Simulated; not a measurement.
Reaction (ligand exchange at a Ge–C bond): `C[CH](Cl)[GeH2][F]` + `[CH3][Zn][TeH]` → `[CH3][Zn][Te][GeH2][F]` + `CCCl`

Computed with an electronic-structure code on PBE0-D4/def2-TZVP structures; ΔE is electronic, products minus reactants. CBS: MP2 limit from def2 TZ/QZ plus the TZ coupled-cluster correction, frozen cores. Functionals use def2-TZVPP. B3LYP here is the variant with VWN-RPA as its local correlation; programs differ in this. Elements past krypton have def2 core potentials. For Ge, Te outer-core shells are correlated without core-valence functions, which leaves a few kJ/mol of doubt a bond. Scalar relativity is left out up to krypton. Each species was taken in one conformer, which may not be the lowest.

Q: Is it downhill or uphill in electronic energy at CCSD(T)/CBS, and by how much? (Best estimate.)

A: Computed: Downhill: ΔE = -1.04 eV.

Q: What do these levels give: r2SCAN-D4, B3LYP-D4, ωB97M-V, B2PLYP, r2SCAN, PBE0, B3LYP, MP2/def2-TZVPP, CCSD/def2-TZVPP, CCSD(T)/def2-TZVPP, HF/def2-QZVPP, MP2/CBS(def2)? (An estimate is asked.)

A: the program gave: r2SCAN-D4 -1.09, B3LYP-D4 -1.05, ωB97M-V -1.06, B2PLYP -1.05, r2SCAN -1.09, PBE0 -1.09, B3LYP -1.04, MP2/def2-TZVPP -1.03, CCSD/def2-TZVPP -0.99, CCSD(T)/def2-TZVPP -0.99, HF/def2-QZVPP -1.12, MP2/CBS(def2) -1.08 eV.

Largest T1 diagnostic among the species: 0.013.

From PBE to PBE0 (25 % exact exchange), in def2-TZVPP and without D4, ΔE moves by −0.04 eV. In def2-TZVPP, CCSD(T) changes the Hartree–Fock value by +0.12 eV (the triples alone add −0.00 eV) and MP2 changes it by +0.08 eV.

Wall-clock times of runs on species here (7 to 11 atoms): PBE0-D4/def2-TZVPP single point (4 runs), 1.8 to 6.5 s each on 2 to 4 threads, plus one NVIDIA H100 GPU for one of the runs; PBE0-D4/def2-TZVP vibrational analysis (3 runs), 60 to 82 s each on 2 to 4 threads, plus one NVIDIA H100 GPU for one of the runs. They ran on various AMD EPYC and Arm Neoverse processors. The hosts and some GPUs were shared, so the times are rough. The program was a development build.
